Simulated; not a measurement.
A set of 12 reactions (ligand exchange), with CCSD(T)/CBS values in kJ/mol:

```json
{"reaction": "`C[O][Ge]([O]C)([O]C)[O]C` + `C[SeH]` → `C[O][Ge]([O]C)([O]C)[Se]C` + CH₃OH", "ΔE": "-28.5"}
{"reaction": "`CBO[SiH2]F` + `BN[SiH3]` → `BN([SiH3])[SiH2]F` + `CBO`", "ΔE": "44.4"}
{"reaction": "`BOC(C)F` + `[SiH3]N[SiH2]Cl` → `BN([SiH3])[SiH2]Cl` + `CC(O)F`", "ΔE": "14.8"}
{"reaction": "`BC1(F)C=C1` + `N=C(F)S` → `B/N=C(/F)S` + `FC1C=C1`", "ΔE": "-94.6"}
{"reaction": "`F/C=[CH]/[AlH2]` + `C/C=C/S` → `C/C=C\\[S][AlH2]` + `C=CF`", "ΔE": "-93.0"}
{"reaction": "`[F][SnH2][O]C(F)(F)F` + CH₃OH → `C[O][SnH2][F]` + `OC(F)(F)F`", "ΔE": "15.1"}
{"reaction": "`C=C[SiH](O)[GeH2][OH]` + H₂S → `[OH][GeH2][SH]` + `C=C[SiH2]O`", "ΔE": "-42.0"}
{"reaction": "`[GaH2][B]1B[SiH2]1` + `C=N` → `C=[N][GaH2]` + `B1B[SiH2]1`", "ΔE": "12.5"}
{"reaction": "`C=C[CH2][GeH]([F])[F]` + CH₃SH → `C[S][GeH]([F])[F]` + `C=CC`", "ΔE": "-45.8"}
{"reaction": "`[CH3][SnH2][SiH2][InH][Cl]` + H–F → `[CH3][SnH2][SiH2]F` + `[Cl][InH2]`", "ΔE": "-55.7"}
{"reaction": "`N[SiH2][AlH][S][SiH3]` + H₂S → `[SiH3][S][AlH][SH]` + `N[SiH3]`", "ΔE": "-117.6"}
{"reaction": "`B[SiH2]C(=N)O` + `BC(O)O` → `BOC(B)O` + `N=C(O)[SiH3]`", "ΔE": "-158.1"}
```

Calculated with an electronic-structure code (gas phase, PBE0-D4/def2-TZVP geometries, no zero-point term in ΔE). CCSD(T)/CBS adds triple-zeta CCSD(T) − MP2 to the extrapolated MP2 energy (def2 sets, frozen cores). This one scheme is used for every species. Double bonds are as drawn, so ΔE can hold a change between cis and trans. DFT in def2-TZVPP. B3LYP here is the variant with VWN-RPA as its local correlation; programs differ in this. def2 core potentials past Kr. For Ga, Ge, In, Se, Sn outer-core shells are correlated without core-valence functions, which leaves a few kJ/mol of doubt a bond. Scalar relativity is left out up to krypton. Each species was taken in one conformer, which may not be the lowest. Close contacts that the SMILES don't draw, and that count in the energies: H···Al 2.00 Å in `N[SiH2][AlH][S][SiH3]`; O···B 1.66 Å in `BC(O)O`; B···O 1.72 Å in `BOC(B)O`.

Task: Give the mean, mean absolute and largest difference (level minus CCSD(T)/CBS, kJ/mol) for: r2SCAN-D4, PBE0-D4, ωB97M-V, B2PLYP, PBE, PBE0, B3LYP, CCSD/def2-TZVPP, CCSD(T)/def2-TZVPP, HF/def2-QZVPP, MP2/def2-QZVPP, HF/CBS(def2), MP2/CBS(def2), CCSD/CBS(def2). (Estimate.)

Result: Computed: 
| level | mean | mean absolute | largest |
| --- | --- | --- | --- |
| r2SCAN-D4 | -2.1 | 4.1 | -9.6 |
| PBE0-D4 | 0.2 | 5.4 | 16.0 |
| ωB97M-V | -2.3 | 3.0 | -15.0 |
| B2PLYP | -2.9 | 7.5 | -17.8 |
| PBE | 0.3 | 6.4 | 16.5 |
| PBE0 | -0.2 | 4.4 | 11.4 |
| B3LYP | -2.6 | 9.9 | -24.5 |
| CCSD/def2-TZVPP | 0.4 | 3.5 | -10.8 |
| CCSD(T)/def2-TZVPP | 0.4 | 1.8 | 5.4 |
| HF/def2-QZVPP | -4.6 | 18.2 | -50.6 |
| MP2/def2-QZVPP | -3.2 | 3.5 | -8.3 |
| HF/CBS(def2) | -4.6 | 18.3 | -51.0 |
| MP2/CBS(def2) | -3.2 | 4.1 | -8.6 |
| CCSD/CBS(def2) | 0.0 | 2.1 | -6.3 |

The largest T1 diagnostic in the set is 0.017, for `C=[N][GaH2]` (customary mark 0.02).

CCSD(T)/CBS is a level of theory with its own doubt, and the functionals carry their triple-zeta basis error, so these figures describe this set and don't rank the functionals.

Wall times of runs on species here (2 to 21 atoms): PBE0-D4/def2-TZVPP single point (46 runs), 0.15 to 10 s each on 2 to 6 threads, plus one NVIDIA H100 GPU for 5 of the runs; B97M-V/def2-TZVPP single point (37 runs), 0.45 to 19 s each on 2 to 6 threads, plus one NVIDIA H100 GPU for 4 of the runs; wB97M-V/def2-TZVPP single point (46 runs), 0.55 to 25 s each on 2 to 6 threads, plus one NVIDIA H100 GPU for 5 of the runs; MP2/def2-QZVPP single point (39 runs), 4.6 to 53 s each on 2 to 6 threads, plus one NVIDIA H100 GPU for 6 of the runs; PBE0-D4/def2-TZVP relaxation (46 runs), 0.6 s to 3.6 min each on 2 to 6 threads, plus one NVIDIA H100 GPU for 6 of the runs; PBE0-D4/def2-TZVP vibrational analysis (35 runs), 1.2 s to 4 min each on 2 to 4 threads, plus one NVIDIA H100 GPU for 2 of the runs. They ran on various AMD EPYC, Arm Neoverse and Intel Xeon processors (where recorded). Some hosts and some GPUs were shared, and the program was a development build.
